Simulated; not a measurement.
Reactions of C3H7ClSi (`C=C([SiH3])CCl`).

Gas-phase electronic energies from the program, PBE0-D4/def2-TZVP geometries. CCSD(T)/CBS is the MP2 limit (def2-TZVPP, def2-QZVPP) plus CCSD(T) − MP2 in def2-TZVPP, frozen cores. This one scheme is used for every species. def2 core potentials past Kr. For Mg, Te outer-core shells are correlated without core-valence functions, which leaves a few kJ/mol of doubt a bond. One conformer a species, not always the lowest.

```tsv
reaction	HF/CBS(def2) (kcal/mol)	CCSD(T)/CBS(def2) (kcal/mol)
`C=C([SiH3])CCl` + `[OH][Mg][OH]` → `[OH][Mg][O][SiH3]` + `C=CCCl`	-37.6	-30.2
`C=C([SiH3])CCl` + H₂O → `C=C(O)CCl` + SiH₄	8.2	13.5
`C=C([SiH3])CCl` + `[CH3][AlH][TeH]` → `[CH3][AlH][Te][SiH3]` + `C=CCCl`	-16.2	-16.1
`C=C([SiH3])CCl` + `N[SiH2]C=O` → `N[SiH](C=O)CCl` + `C=C[SiH3]`	-6.9	-7.0
`C=C([SiH3])CCl` + H₂S → `C=C([SiH3])S` + `CCl`	2.6	2.5
`C=C([SiH3])CCl` + `OC(S)S` → `OC(S)S[SiH3]` + `C=CCCl`	-15.9	-14.8
`C=C([SiH3])CCl` + `CF` → `C=C([SiH3])CF` + `CCl`	-2.7	-1.2
`C=C([SiH3])CCl` + `CN[SiH2]Cl` → `CN([SiH3])[SiH2]Cl` + `C=CCCl`	-14.7	-13.0
`C=C([SiH3])CCl` + `N[SiH2]CF` → `N[SiH2]C(F)[SiH3]` + `C=CCCl`	2.0	1.8
`C=C([SiH3])CCl` + SiH₄ → `C=C([SiH3])C[SiH3]` + HCl	-10.5	-13.3
```

Largest T1 diagnostic: 0.014, for `N[SiH2]C=O`.

Wall-clock times of runs on species here: CCSD(T)/def2-TZVPP single point (25 runs), 0.25 s to 10 min each. They ran on 2 to 4 threads of various AMD EPYC, Arm Neoverse and Intel Xeon processors (where recorded), plus one NVIDIA H100 GPU for one of the runs. Some shared hosts and GPUs; development build.
